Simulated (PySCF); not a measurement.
Ranking problems on computed properties.

Each SMILES stands for a single optimised conformer of the isolated species, non-relativistic unless stated. Electronic properties by PySCF.

Dipoles, sizes and rotational constants follow the conformer. The torsions of the flexible species, by atom-mapped SMILES:
- `[SiH3:1][N:2]([GeH3:3])[CH:4]1[CH2:5][CH2:6][CH2:7]1`: Si1–N2–C4–C5 81°
- `[CH3:1][n:2]1[cH:3][cH:4][cH:5][c:6]1[O:7][SiH3:8]`: C5–C6–O7–Si8 1°
- `[CH2:1]=[C:2]([CH3:3])[SiH2:4][NH:5][GeH2:6][CH3:7]`: C1–C2–Si4–N5 10°, C2–Si4–N5–Ge6 68°, Si4–N5–Ge6–C7 6°
- `[GeH3:1][NH:2][SiH2:3][CH:4]1[CH2:5][CH2:6][CH2:7]1`: Ge1–N2–Si3–C4 -24°, N2–Si3–C4–C5 75°

The conformers of `C[Si@@H]1CC[C@H](C#N)O1`, `[BH3-][O+]1CCCC1`, `[SiH3][GeH2][N]1CCCC1` and `N#C[C@@H]1C[SiH2]CCO1` aren't listed.

Task: Rank by static isotropic polarisability, highest first (wB97X-D/def2-SVPD at PBE0-D3(BJ)/def2-SVP geometries).
A. `[SiH3][N]([GeH3])C1CCC1`
B. `[SiH3][GeH2][N]1CCCC1`
C. `[BH3-][O+]1CCCC1`
D. `C[Si@@H]1CC[C@H](C#N)O1`
E. `C1CCCCCCC1`
F. `C=C(C)[SiH2][NH][GeH2][CH3]`
G. `Cn1cccc1O[SiH3]`
H. `C#[C][Be][C]#C`

Result: B (114.6 au), F (112.3 au), A (110.0 au), G (95.3 au), E (92.4 au), D (86.3 au), C (68.8 au), H (58.2 au).

Task: Rank by dipole moment, lowest first (wB97X-D/def2-SVPD at PBE0-D3(BJ)/def2-SVP geometries).
A. `[SiH3][N]([GeH3])C1CCC1`
B. `Cn1cccc1O[SiH3]`
C. `FC1=CC1`
D. `C1CCCCCCC1`
E. `C=C(C)[SiH2][NH][GeH2][CH3]`

Result: D (0.04 D), E (0.53 D), A (0.92 D), C (1.22 D), B (1.49 D).

Task: Give the two extremes of that set in atomic units.

Result: `C1CCCCCCC1`: 0.02 au; `Cn1cccc1O[SiH3]`: 0.59 au.

Task: Rank by HOMO–LUMO gap, highest first (wB97X-D/def2-SVPD at PBE0-D3(BJ)/def2-SVP geometries).
A. `C#[C][Be][C]#C`
B. `C[Si@@H]1CC[C@H](C#N)O1`
C. `C=C(C)[SiH2][NH][GeH2][CH3]`
D. `N#C[C@@H]1C[SiH2]CCO1`
E. `O(c1n(ccc1)C)[SiH3]`
F. `[GeH3][NH][SiH2]C1CCC1`
G. `FC1=CC1`
H. `[SiH3][N]([GeH3])C1CCC1`

Result: B (12.24 eV), D (11.83 eV), G (11.44 eV), F (10.72 eV), C (10.49 eV), A (10.35 eV), H (10.25 eV), E (9.16 eV).

Task: Give the two extremes of that set in kcal/mol.

Result: `Cn1cccc1O[SiH3]`: 211 kcal/mol; `C[Si@@H]1CC[C@H](C#N)O1`: 282 kcal/mol.

Task: Rank by lowest singlet excitation, highest first (TDDFT wB97X-D/def2-SVPD at PBE0-D3(BJ)/def2-SVP geometries).
A. `C1=C(F)C1`
B. `[SiH3][GeH2][N]1CCCC1`
C. `C#[C][Be][C]#C`
D. `N#C[C@@H]1C[SiH2]CCO1`
E. `C1CCCCCCC1`
F. `[SiH3][N]([GeH3])C1CCC1`
G. `CN1C=CC=C1O[SiH3]`

Result: E (8.40 eV), D (7.21 eV), A (6.84 eV), F (5.94 eV), B (5.47 eV), G (5.34 eV), C (5.24 eV).

Task: Rank by lowest triplet excitation (Tamm–Dancoff), highest first (TDA wB97X-D/def2-SVPD at PBE0-D3(BJ)/def2-SVP geometries).
A. `C1CC[N]([GeH2][SiH3])C1`
B. `C=C(C)[SiH2][NH][GeH2][CH3]`
C. `[GeH3][NH][SiH2]C1CCC1`
D. `[BH3-][O+]1CCCC1`

Result: D (7.39 eV), C (5.85 eV), A (5.22 eV), B (4.28 eV).

Task: Give the two extremes of that set in kJ/mol.

Result: `C=C(C)[SiH2][NH][GeH2][CH3]`: 413 kJ/mol; `[BH3-][O+]1CCCC1`: 713 kJ/mol.

Task: Rank by HOMO energy, highest first (wB97X-D/def2-SVPD at PBE0-D3(BJ)/def2-SVP geometries).
A. `C=C(C)[SiH2][NH][GeH2][CH3]`
B. `C[Si@@H]1CC[C@H](C#N)O1`
C. `C1CCCCCCC1`
D. `[SiH3][GeH2][N]1CCCC1`

Result: D (-8.09 eV), A (-8.92 eV), C (-9.95 eV), B (-10.37 eV).

Time and hardware: 11 timed runs behind this (TDDFT wB97X-D/def2-SVPD; inputs of 7 to 24 atoms) needed 7.6 s to 15 min of wall time each (median 2.4 min), on one thread of AMD EPYC 9R14 or Intel Xeon at 2.5 GHz (where recorded). Some hosts were shared with other jobs.
